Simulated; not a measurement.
The numbers below are computed, except where a source is named.
The nitrogen ion N+, configuration [He] 2s2 2p1 3d1 (not the ground configuration). Level of theory: Dirac Kohn-Sham, PBE, spin-unpolarised, spherical densities, finite nucleus; open shells fill j = l - 1/2 first; Fermi nuclear charge, rms radius 2.5582 fm (a radial shooting solver on a logarithmic mesh with Libxc functionals).

Spin-orbit splittings of the eigenvalues, e(l+1/2) - e(l-1/2), with zeta = 2 splitting/(2l+1) and mean radii in bohr:

shell  occ.  splitting (eV)   zeta (eV)  <r> j=l-1/2  <r> j=l+1/2
2p        1         0.02953     0.01969        1.146        1.146
3p        0        0.003122    0.002081        4.272        4.273
3d        1       0.0001946  0.00007785        4.842        4.842

Time and hardware: the calculation behind this needed 0.07 s on one thread (processor not recorded).
